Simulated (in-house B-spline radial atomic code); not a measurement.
## Ionising At VIII (At7+) with different functionals

Computed with a radial B-spline atomic code at the basis-set limit: four-component Dirac-Coulomb Hamiltonian, Fermi nucleus of rms radius 5.53912 fm, spin-restricted, spherical fractional occupations for the functionals, and exact exchange of hybrids averaged over the configuration. The ionisation energy is the difference of two self-consistent energies, [Xe] 4f14 5d10 → [Xe] 4f14 5d9, without Breit or QED terms; ε is the level of the shell that loses the electron (mean over j). The electron is taken from both j subshells in proportion to 2j + 1, so the result is a j average, not the step between ground levels.

| method | rung | ΔSCF (eV) | -ε(5d) (eV) |
| --- | --- | --- | --- |
| PBE0 | global hybrid | ? | ? |
| B3LYP | global hybrid | 132.94 | 125.34 |
| LC-wPBE | range-separated hybrid | 132.84 | 128.44 |
| HSE06 | range-separated hybrid | ? | ? |

(1) What does PBE0 give?

(2) What does HSE06 give?

(3) Among the functionals, which spreads more, the ΔSCF values or the orbital energies?

(4) How do they compare with the NIST value?

Results:

(1) ΔSCF 133.01 eV, and -ε(5d) = 125.96 eV.

(2) ΔSCF 132.97 eV, and -ε(5d) = 125.50 eV.

(3) The orbital energies: ΔSCF values span about 0.18 eV and the orbital energies 3.11 eV; here energy differences depend much less on the functional than eigenvalues do.

(4) NIST lists 130 eV ± 2.1 (tabulated theory, ground level to ground level). Errors run from +2.74 to +2.91 eV; all lie within about twice that uncertainty, so the table can't rank the methods.

Timing: 4 timed runs behind this needed 2.7 to 9.8 s of wall time each, on one thread (processor not recorded).
